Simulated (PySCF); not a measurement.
# Finite-field polarisability of Te²⁺ (tellurium, charge +2)

[Kr] 4d10 5s2 5p2, high-spin 3P determinant. Calculation: PySCF 2.14, in aug-cc-pVQZ-PP with ECP28MDF (7s7p5d3f2g, 92 functions); scalar relativity through the core potential. Frozen: 4s2 4p6 4d10. Energy changes in a uniform field (μhartree):

```
axis  F (au)        HF       MP2      CCSD   CCSD(T)
   x  0.0036  -100.612   -99.310   -99.258   -99.268
   x  0.0072  -402.477  -397.274  -397.063  -397.102
   y  0.0036  -100.490   -99.548   -99.590   -99.618
   y  0.0072  -402.042  -398.275  -398.444  -398.554
```

By symmetry the remaining axis equals y.

Derive α along x at CCSD(T) from the two fields.

With ΔE = −αF²/2 − γF⁴/24, α = −(16 ΔE(F) − ΔE(2F))/(6F²) = 15.32 bohr³.

And the mean polarisability at each level?

The components xx, yy, zz at CCSD(T) are 15.32, 15.37, 15.37, the third axis being equal by symmetry to one of the two computed. Means: HF 15.51, MP2 15.35, CCSD 15.35, CCSD(T) 15.35 bohr³.
